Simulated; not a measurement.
Computed with an electronic-structure code on PBE0-D4/def2-TZVP structures; ΔE is electronic, products minus reactants. CCSD(T)/CBS adds triple-zeta CCSD(T) − MP2 to the extrapolated MP2 energy (def2 sets, frozen cores). DFT in def2-TZVPP. Each species was taken in one conformer, which may not be the lowest.

Reaction (substitution at a C–C bond): `CCCCCCS` + `O[SiH3]` → `[SiH3]OCCS` + `CCCC`

```csv
level,ΔE (kcal/mol)
PBE-QIDH,9.7
BHLYP,6.6
LC-ωPBE,8.5
CCSD/def2-SVP,7.2
```

Q: What does CCSD(T)/CBS give? (Best estimate.)

A: Computed: +10.0 kcal/mol. The listed levels differ from it by -0.3, -3.4, -1.5, -2.8 kcal/mol.

Largest T1 diagnostic among the species: 0.011.

The D4 term adds +1.3 kcal/mol with B3LYP and +0.8 kcal/mol with PBE0; it sums over pairs of atoms, weighted by their polarisabilities, and B3LYP, whose exchange is more repulsive, gets the larger term. From BLYP to BHLYP (50 % exact exchange), in def2-TZVPP and without D4, ΔE moves by +1.2 kcal/mol. In def2-TZVPP, CCSD(T) changes the Hartree–Fock value by +4.5 kcal/mol (the triples alone add +0.4 kcal/mol) and MP2 changes it by +5.9 kcal/mol.

CCSD(T)/CBS has its own doubt, a few kJ/mol and more with outer-core shells, so smaller differences from it don't rank the levels.

B3LYP here is the variant with VWN-RPA as its local correlation; programs differ in this.

Wall-clock times of runs on species here (6 to 21 atoms): PBE0-D4/def2-TZVPP single point (4 runs), 1 to 13 s each on 2 to 4 threads, plus one NVIDIA H100 GPU for one of the runs; PBE0-D4/def2-TZVP vibrational analysis (3 runs), 22 s to 4.7 min each on 2 to 4 threads. The processor was AMD EPYC 7R13 (where recorded). Some hosts and some GPUs were shared, so the times are rough. The program was a development build.
